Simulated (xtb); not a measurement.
Relaxation of C4H6Si (drawn as [CH]C(=C)C=[SiH2]). Method: GFN2-xTB (xtb).

```bash
xtb start.xyz --gfn 2 --chrg 0 --uhf 0 --ohess vtight --cycles 600 --iterations 500
```

```xyz
11

Si    -0.551785     1.015995    -1.728093
C      0.092127    -1.218876     1.519887
C      0.984134     1.002465     1.072533
C      0.148399    -0.178693     0.688029
C     -0.568970    -0.233033    -0.605694
H      0.202027     2.250646    -1.463131
H     -1.296320     0.875718    -2.988184
H     -0.486335    -2.101346     1.274528
H      0.624649    -1.204407     2.463269
H      1.996081     0.906571     0.626411
H     -1.144012    -1.114967    -0.859623
```

Output:

```
   -------------------------------------------------
          |                Calculation Setup                |
           -------------------------------------------------

          program call               : xtb start.xyz --gfn 2 --chrg 0 --uhf 0 --ohess vtight --cycles 600 --iterations 500
          coordinate file            : start.xyz


           -------------------------------------------------
          |                 G F N 2 - x T B                 |
           -------------------------------------------------

        Reference                      10.1021/acs.jctc.8b01176
      * Hamiltonian:
        H0-scaling (s, p, d)           1.850000    2.230000    2.230000
        zeta-weighting                 0.500000
      * Dispersion:
        s8                             2.700000
        a1                             0.520000
        a2                             5.000000
        s9                             5.000000
      * Repulsion:
        kExp                           1.500000    1.000000
        rExp                           1.000000
      * Coulomb:
        alpha                          2.000000
        third order                    shell-resolved
        anisotropic                    true
        a3                             3.000000
        a5                             4.000000
        cn-shift                       1.200000
        cn-exp                         4.000000
        max-rad                        5.000000


          ...................................................
          :                      SETUP                      :
          :.................................................:
          :  # basis functions                  32          :
          :  # atomic orbitals                  31          :
          :  # shells                           17          :
          :  # electrons                        26          :
          :  max. iterations                   500          :
          :  Hamiltonian                  GFN2-xTB          :
          :  restarted?                      false          :
          :  GBSA solvation                  false          :
          :  PC potential                    false          :
          :  electronic temp.          300.0000000     K    :
          :  accuracy                    1.0000000          :
          :  -> integral cutoff          0.2500000E+02      :
          :  -> integral neglect         0.1000000E-07      :
          :  -> SCF convergence          0.1000000E-05 Eh   :
          :  -> wf. convergence          0.1000000E-03 e    :
          :  Broyden damping             0.4000000          :
          :  net charge                          0          :
          :  unpaired electrons                  0          :
          ...................................................

 iter      E             dE          RMSdq      gap      omega  full diag
   1    -13.2404216 -0.132404E+02  0.764E+00    0.92       0.0  T
   2    -13.2129606  0.274610E-01  0.468E+00    0.17       1.0  T
   3    -13.1911713  0.217893E-01  0.510E+00    1.24       1.0  T
   4    -13.3131710 -0.122000E+00  0.169E+00    0.65       1.0  T
   5    -13.3220070 -0.883603E-02  0.537E-01    0.29       1.0  T
   6    -13.3215130  0.494036E-03  0.396E-01    0.41       1.0  T
   7    -13.3223785 -0.865502E-03  0.213E-01    0.35       1.0  T
   8    -13.3221274  0.251106E-03  0.197E-01    0.27       1.0  T
   9    -13.3223857 -0.258285E-03  0.818E-02    0.31       1.0  T
  10    -13.3224117 -0.260729E-04  0.290E-02    0.33       1.0  T
  11    -13.3224140 -0.224058E-05  0.121E-02    0.33       2.5  T
  12    -13.3224141 -0.154778E-06  0.783E-03    0.33       3.9  T
  13    -13.3224144 -0.225096E-06  0.171E-03    0.33      17.6  T
  14    -13.3224144 -0.185009E-07  0.656E-04    0.33      46.0  T
  15    -13.3224144 -0.347276E-09  0.423E-04    0.33      71.3  T

   *** convergence criteria satisfied after 15 iterations ***

         #    Occupation            Energy/Eh            Energy/eV
      -------------------------------------------------------------
         1        2.0000           -0.7184283             -19.5494
       ...           ...                  ...                  ...
         7        2.0000           -0.4667546             -12.7010
         8        2.0000           -0.4444615             -12.0944
         9        2.0000           -0.4389348             -11.9440
        10        2.0000           -0.4133187             -11.2470
        11        2.0000           -0.4121263             -11.2145
        12        2.0000           -0.3580218              -9.7423
        13        1.9967           -0.3332459              -9.0681 (HOMO)
        14        0.0033           -0.3210991              -8.7376 (LUMO)
        15                         -0.2448458              -6.6626
        16                         -0.1705447              -4.6408
        17                         -0.1568031              -4.2668
[...]
     8   1 H    1.000 --     2 C    0.974
     9   1 H    1.000 --     2 C    0.974
    10   1 H    0.999 --     3 C    0.970
    11   1 H    0.997 --     5 C    0.942
 ---------------------------------------------------------------------------

Topologies differ in total number of bonds
Writing topology from bond orders to xtbtopo.mol

molecular dipole:
                 x           y           z       tot (Debye)
 q only:       -0.353       0.519      -0.943
   full:       -0.256       0.767      -1.096       3.462
molecular quadrupole (traceless):
                xx          xy          yy          xz          yz          zz
 q only:       -0.608      -0.448      -0.059       0.147      -0.778       0.666
  q+dip:       -1.808       1.148       0.339       1.761      -3.740       1.469
   full:       -1.466      -0.295       0.126       0.592      -2.270       1.340

           -------------------------------------------------
          |                Geometry Summary                 |
           -------------------------------------------------

      molecular mass/u    :       82.1760868
   center of mass at/Å    :       -0.0966276       0.1946509      -0.3135634
  moments of inertia/u·Å² :        0.3235290E+02   0.2523889E+03   0.2814349E+03
rotational constants/cm⁻¹ :        0.5210547E+00   0.6679228E-01   0.5989887E-01

 * 9 selected distances

     #   Z          #   Z                                           value/Å
     3   6 C        4   6 C                                       1.3158166
     1  14 Si       5   6 C                                       1.7721380 (max)
     4   6 C        5   6 C                                       1.4036178
     1  14 Si       6   1 H                                       1.4542766
     1  14 Si       7   1 H                                       1.4568124
     2   6 C        8   1 H                                       1.0878735
     2   6 C        9   1 H                                       1.0878234
     3   6 C       10   1 H                                       1.0607335 (min)
     5   6 C       11   1 H                                       1.0847573

 * 4 distinct bonds (by element types)

   Z      Z             #   av. dist./Å        max./Å        min./Å
   1 H    6 C           4     1.0802969     1.0878735     1.0607335
   6 C    6 C           2     1.3597172     1.4036178     1.3158166
   1 H   14 Si          2     1.4555445     1.4568124     1.4542766
   6 C   14 Si          1     1.7721380     1.7721380     1.7721380

           -------------------------------------------------
          |               Frequency Printout                |
           -------------------------------------------------
 projected vibrational frequencies (cm⁻¹)
eigval :       -0.00    -0.00    -0.00    -0.00     0.00     0.00
eigval :      108.78   146.87   224.70   360.31   405.09   464.38
eigval :      488.01   534.12   642.84   760.59   794.04   929.51
eigval :      988.41   989.68  1040.22  1044.51  1119.94  1173.19
eigval :     1322.20  1494.56  1807.66  2322.20  2353.41  2950.63
eigval :     2982.18  3003.17  3236.20
 reduced masses (amu)
   1: 16.02   2: 12.66   3: 19.94   4: 12.39   5: 11.42   6: 19.23   7: 10.00   8: 12.56
   9:  2.99  10:  9.25  11:  9.49  12:  9.17  13:  4.70  14:  3.46  15:  2.67  16:  6.15
  17:  6.30  18:  3.62  19:  2.18  20: 11.63  21:  4.93  22:  3.75  23:  5.69  24: 11.30
  25: 10.27  26:  2.09  27: 11.50  28:  2.10  29:  1.71  30:  2.07  31:  1.40  32:  1.81
  33:  2.04
 IR intensities (km·mol⁻¹)
   1:  0.52   2:  0.14   3:  0.73   4:  0.89   5:  0.26   6:  1.99   7:  1.47   8:  1.49
   9:  0.14  10:  7.74  11:  1.86  12: 55.48  13: 73.88  14:  5.27  15:  2.34  16: 34.48
  17:125.06  18:  1.98  19:  0.55  20: 42.46  21: 18.45  22:  6.30  23:  4.03  24:  5.73
  25: 49.20  26: 20.78  27: 36.30  28:388.21  29:162.37  30:100.95  31:152.85  32: 18.60
  33: 17.36
 Raman intensities (Ä⁴*amu⁻¹)
   1:  0.00   2:  0.00   3:  0.00   4:  0.00   5:  0.00   6:  0.00   7:  0.00   8:  0.00
   9:  0.00  10:  0.00  11:  0.00  12:  0.00  13:  0.00  14:  0.00  15:  0.00  16:  0.00
  17:  0.00  18:  0.00  19:  0.00  20:  0.00  21:  0.00  22:  0.00  23:  0.00  24:  0.00
  25:  0.00  26:  0.00  27:  0.00  28:  0.00  29:  0.00  30:  0.00  31:  0.00  32:  0.00
  33:  0.00
 output can be read by thermo (or use thermo option).
 writing <g98.out> molden fake output.
 recommended (thermochemical) frequency scaling factor: 1.0
           -------------------------------------------------
          |             Thermodynamic Functions             |
           -------------------------------------------------
Molecule has the following symmetry elements: (sigma)
It seems to be the Cs point group

cs  symmetry found (for desy threshold:  0.10E+00) used in thermo

          ...................................................
          :                      SETUP                      :
          :.................................................:
          :  # frequencies                          27      :
          :  # imaginary freq.                       0      :
          :  linear?                             false      :
          :  only rotor calc.                    false      :
          :  symmetry                               cs      :
          :  rotational number                       1      :
          :  scaling factor                  1.0000000      :
          :  rotor cutoff                   50.0000000 cm⁻¹ :
          :  imag. cutoff                  -20.0000000 cm⁻¹ :
          :.................................................:

    mode    ω/cm⁻¹     T·S(HO)/kcal·mol⁻¹    T·S(FR)/kcal·mol⁻¹   T·S(vib)
   ------------------------------------------------------------------------
       1    108.78    -0.98111 ( 95.73%)    -0.82605 (  4.27%)    -0.97448
       2    146.87    -0.80870 ( 98.67%)    -0.73717 (  1.33%)    -0.80776
       3    224.70    -0.57271 ( 99.76%)    -0.61125 (  0.24%)    -0.57280
   ------------------------------------------------------------------------

   temp. (K)  partition function   enthalpy   heat capacity  entropy
                                   cal/mol     cal/K/mol   cal/K/mol   J/K/mol
 298.15  VIB   15.9                 2374.602     17.350     13.442
         ROT  0.116E+06              888.752      2.981     26.152
         INT  0.185E+07             3263.354     20.330     39.594
         TR   0.721E+27             1481.254      4.968     39.115
         TOT                        4744.6081    25.2986    78.7091   329.3188

       T/K    H(0)-H(T)+PV         H(T)/Eh          T*S/Eh         G(T)/Eh
   ------------------------------------------------------------------------
    298.15    0.756101E-02    0.843065E-01    0.373972E-01    0.469093E-01
   ------------------------------------------------------------------------

         :::::::::::::::::::::::::::::::::::::::::::::::::::::
         ::                  THERMODYNAMIC                  ::
         :::::::::::::::::::::::::::::::::::::::::::::::::::::
         :: total free energy         -13.156650511390 Eh   ::
         ::.................................................::
         :: total energy              -13.203559789689 Eh   ::
         :: zero point energy           0.076745483476 Eh   ::
         :: G(RRHO) w/o ZPVE           -0.029836205177 Eh   ::
         :: G(RRHO) contrib.            0.046909278299 Eh   ::
         :::::::::::::::::::::::::::::::::::::::::::::::::::::

optimized geometry written to: xtbopt.xyz


           -------------------------------------------------
          | TOTAL ENERGY              -13.203559789689 Eh   |
          | TOTAL ENTHALPY            -13.119253291850 Eh   |
          | TOTAL FREE ENERGY         -13.156650511390 Eh   |
          | GRADIENT NORM               0.000109883588 Eh/α |
          | HOMO-LUMO GAP               1.844246255718 eV   |
           -------------------------------------------------
```

Outcome: it rearranges (formed C2–C3), SMILES [SiH2]=CC1=CC1; minimum. Another start of this set ends 34.4 kcal/mol lower at this level (bonds 3 C–C, 6 C–H, 2 C–Si; C2v). Bonds are judged by distance (1.2 times the sum of covalent radii, 1.32 for bridging hydrogen, 1.5 where pieces are held stiffly; atoms across a flat four-ring of two O, N, S or halogen bridges, and doubly bridged s-block atoms, are not joined).
